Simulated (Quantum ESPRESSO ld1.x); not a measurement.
Numerical settings for the thorium ion Th3+, [Rn] 5f1. Calculated with ld1.x of Quantum ESPRESSO 7.5: non-relativistic Kohn-Sham, PBE, spin-unpolarised, spherical densities, point nucleus; relativity is left out, which matters for an element this heavy. With the defaults (dx = 0.008, xmin = -7.0, rmax = 100, beta = 0.2, tr2 = 1e-14) the mesh has 2015 points, the cycle takes 30 iterations, E = -24362.492586 hartree and the 5f eigenvalue is -1.03673 hartree. The mesh is r = exp(xmin + i dx)/Z up to rmax; beta is the mixing and tr2 the threshold. One setting is changed at a time.

change       mesh points  iterations  change of E (mhartree)  change of e(5f) (mhartree)
dx = 0.005          3221          47                  +1.492                      0.000
dx = 0.04            403          30                 -61.222                      -0.006
xmin = -6           1889          28                  -0.017                      0.000
xmin = -9           2265          46                  +0.003                      0.000
rmax = 15           1777          31                  +0.003                      0.000
rmax = 30           1863          33                  +0.002                      0.000
beta = 0.05         2015          57                  +0.001                      0.000
beta = 0.8          2015          12                  +0.001                      0.000
tr2 = 1e-06         2015          13                 +27.552                      +0.458
tr2 = 1e-10         2015          22                  -0.094                      -0.004

Timing: 11 timed runs behind this needed 0.69 to 1.4 s of wall time each (median 0.94 s), on one thread (processor not recorded).
